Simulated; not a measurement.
`C[Se][Ge]([Cl])([Cl])[Se]C` → `[Cl][Ge][Cl]` + `C[Se][Se]C`  (germylene formation by 1,1-elimination)

Gas-phase electronic energies from the program, PBE0-D4/def2-TZVP geometries. CCSD(T)/CBS adds triple-zeta CCSD(T) − MP2 to the extrapolated MP2 energy (def2 sets, frozen cores). Functionals use def2-TZVPP. For Ge, Se outer-core shells are correlated without core-valence functions, which leaves a few kJ/mol of doubt a bond. Scalar relativity is left out up to krypton. Each species was taken in one conformer, which may not be the lowest.

```
                     species  BHLYP-D4 energy (Eh)
`C[Se][Ge]([Cl])([Cl])[Se]C`           -7880.47634
              `[Cl][Ge][Cl]`           -2997.50626
                `C[Se][Se]C`           -4882.90802
```

(1) Work out ΔE.

(2) What do rigid-rotor, harmonic-oscillator terms from PBE0-D4/def2-TZVP frequencies (298.15 K, 1 bar) make of the CCSD(T)/CBS value? (Best estimate.)

Largest T1 diagnostic among the species: 0.013.

Results:

(1) ΔE = (-2997.50626) + (-4882.90802) − (-7880.47634) = 0.06206 Eh = +162.9 kJ/mol. CCSD(T)/CBS gives +161.0 kJ/mol.

(2) Computed: ΔZPE = -5.6 kJ/mol, ΔH = +154.1 kJ/mol, ΔS = 158 J/(mol·K), ΔG = +107.1 kJ/mol. Modes under 50 cm⁻¹ make the entropy rough.

From BLYP to BHLYP (50 % exact exchange), in def2-TZVPP and without D4, ΔE moves by +54.7 kJ/mol. Leaving LDA and LC-ωPBE aside and taking each functional with its dispersion term where it has one, the values, not all of them listed here, spread over 67.3 kJ/mol, from BLYP-D4 to PBE-QIDH. LDA lies +44.8 kJ/mol from PBE without D4. In def2-TZVPP, CCSD(T) changes the Hartree–Fock value by +36.7 kJ/mol (the triples alone add +4.4 kJ/mol) and MP2 changes it by +58.9 kJ/mol.

Wall times of runs on species here (3 to 13 atoms): BLYP-D4/def2-TZVPP single point (3 runs), 0.7 to 4.4 s each on 4 threads, plus one NVIDIA H100 GPU for one of the runs; PBE0-D4/def2-TZVP vibrational analysis (3 runs), 6.5 s to 3.4 min each on 4 threads, plus one NVIDIA H100 GPU for one of the runs. They ran on various AMD EPYC, Arm Neoverse and Intel Xeon processors. The hosts and some GPUs were shared, and the program was a development build.
